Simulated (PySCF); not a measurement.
Functional benchmark on one molecule

Molecule: 3-Bromothiophene (c1(Br)ccsc1, C₄H₃BrS).

Geometry:
| atom | x (Å) | y (Å) | z (Å) |
| --- | --- | --- | --- |
| Br1 | 1.608 | -0.317 | 2.221 |
| C2 | 0.610 | -0.009 | 0.664 |
| C3 | -0.624 | -0.667 | 0.392 |
| C4 | -1.151 | -0.267 | -0.806 |
| S5 | -0.157 | 0.893 | -1.591 |
| C6 | 0.992 | 0.869 | -0.317 |
| H7 | -1.085 | -1.396 | 1.058 |
| H8 | -2.078 | -0.597 | -1.272 |
| H9 | 1.884 | 1.491 | -0.349 |

Geometry PBE0-D3(BJ)/def2-SVP throughout; GIAO in PySCF 2.14.0 with density-fitted response routines, gas phase, one conformer, non-relativistic; equivalent atoms averaged; basis pcSseg-2.

Reference values (estimated from measurements, as parent shift plus tabulated substituent increments; solution, not stated per compound (mostly CDCl3 or CCl4); Pretsch, Buehlmann, Badertscher, Structure Determination of Organic Compounds, 4th ed. (2009)): δ(H9) = 7.08 ppm, δ(H7) = 6.88 ppm, δ(H8) = 7.10 ppm. Computed shifts are taken against TMS, calculated as an isolated molecule at each level.

Question: How do the functionals HF, LDA, PBE, BLYP, BP86, OPBE, KT2, KT3, B97-D, B3LYP, PBE0, mPW1PW91, WP04, B97-2, BHandHLYP, CAM-B3LYP, wB97X-D, LC-wPBE perform against the reference? Times are CPU seconds on shared hosts with different chips, so compare them loosely.

Answer: 
```
functional                    kind    H9    H7    H8  mean abs. error H  core-s
        HF            Hartree–Fock  7.54  7.23  7.55               0.42      25
       LDA                     LDA  7.10  7.20  7.32               0.19      39
       PBE                     GGA  7.04  7.15  7.26               0.16      43
      BLYP                     GGA  6.98  7.08  7.18               0.13      43
      BP86                     GGA  7.03  7.13  7.24               0.15      42
      OPBE                     GGA  7.08  7.20  7.31               0.18      43
       KT2                     GGA  6.98  7.07  7.19               0.13      42
       KT3                     GGA  6.97  7.06  7.18               0.12      42
     B97-D                     GGA  6.99  7.09  7.20               0.13      41
     B3LYP           global hybrid  7.16  7.15  7.31               0.19      28
      PBE0           global hybrid  7.25  7.22  7.40               0.27      28
  mPW1PW91           global hybrid  7.24  7.21  7.39               0.26      60
      WP04           global hybrid  7.00  6.93  7.14               0.06      36
     B97-2           global hybrid  7.19  7.17  7.34               0.21      34
 BHandHLYP           global hybrid  7.35  7.20  7.44               0.31      35
 CAM-B3LYP  range-separated hybrid  7.33  7.20  7.43               0.30      50
   wB97X-D  range-separated hybrid  7.35  7.22  7.45               0.32      50
   LC-wPBE  range-separated hybrid  7.50  7.27  7.56               0.42      68
```

For 1H the closest is WP04 (0.06 ppm) and the furthest LC-wPBE (0.42 ppm). One molecule is a small sample, and vibrational and solvent effects are absent from the calculation.

Relativistic effects, spin–orbit coupling among them, are left out; they matter for Br and for the light atoms bonded to it.
